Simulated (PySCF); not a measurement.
# Radial density of Rn³⁺ (radon, charge +3)

MN15, [Xe] 4f14 5d10 6s2 6p3, high-spin 4S determinant. All numbers are calculated (PySCF 2.14, a scalar-relativistic core potential, in cc-pVTZ-PP with ECP60MDF (5s4p3d1f, 39 functions)). This is the valence pseudo-density: the core potential removes the inner electrons and smooths the orbitals near the nucleus.

```json
{"r (bohr)": "0.00274", "4πr²ρ (e/bohr)": "1.534e-05", "4πr²(ρα − ρβ)": "0.0000"}
{"r (bohr)": "0.00461", "4πr²ρ (e/bohr)": "4.195e-05", "4πr²(ρα − ρβ)": "0.0000"}
{"r (bohr)": "0.00776", "4πr²ρ (e/bohr)": "0.0001083", "4πr²(ρα − ρβ)": "0.0000"}
{"r (bohr)": "0.0131", "4πr²ρ (e/bohr)": "0.0002439", "4πr²(ρα − ρβ)": "0.0000"}
{"r (bohr)": "0.0220", "4πr²ρ (e/bohr)": "0.0004344", "4πr²(ρα − ρβ)": "0.0000"}
{"r (bohr)": "0.0369", "4πr²ρ (e/bohr)": "0.0006316", "4πr²(ρα − ρβ)": "0.0000"}
{"r (bohr)": "0.0621", "4πr²ρ (e/bohr)": "0.0007454", "4πr²(ρα − ρβ)": "0.0000"}
{"r (bohr)": "0.104", "4πr²ρ (e/bohr)": "0.001984", "4πr²(ρα − ρβ)": "0.0001"}
{"r (bohr)": "0.176", "4πr²ρ (e/bohr)": "0.01741", "4πr²(ρα − ρβ)": "0.0007"}
{"r (bohr)": "0.296", "4πr²ρ (e/bohr)": "0.3276", "4πr²(ρα − ρβ)": "0.0117"}
{"r (bohr)": "0.497", "4πr²ρ (e/bohr)": "7.433", "4πr²(ρα − ρβ)": "0.2475"}
{"r (bohr)": "0.836", "4πr²ρ (e/bohr)": "25.08", "4πr²(ρα − ρβ)": "0.2062"}
{"r (bohr)": "1.41", "4πr²ρ (e/bohr)": "9.517", "4πr²(ρα − ρβ)": "0.9994"}
{"r (bohr)": "2.37", "4πr²ρ (e/bohr)": "2.439", "4πr²(ρα − ρβ)": "1.5655"}
{"r (bohr)": "3.98", "4πr²ρ (e/bohr)": "0.1006", "4πr²(ρα − ρβ)": "0.0912"}
{"r (bohr)": "6.69", "4πr²ρ (e/bohr)": "0.002490", "4πr²(ρα − ρβ)": "0.0025"}
```

Energies and moments cover only the electrons outside the core potential. Spin-orbit coupling, which splits the p, d and f shells strongly at this Z, is absent. Spin-orbit coupling is strong in this species (close to jj coupling), so the high-spin LS determinant is a model state, not a physical level.

The PySCF run behind this needed 1.3 s on one thread of Arm Neoverse V1. The host was shared, so the time is rough. Work shared with other runs, such as the integrals, isn't counted.
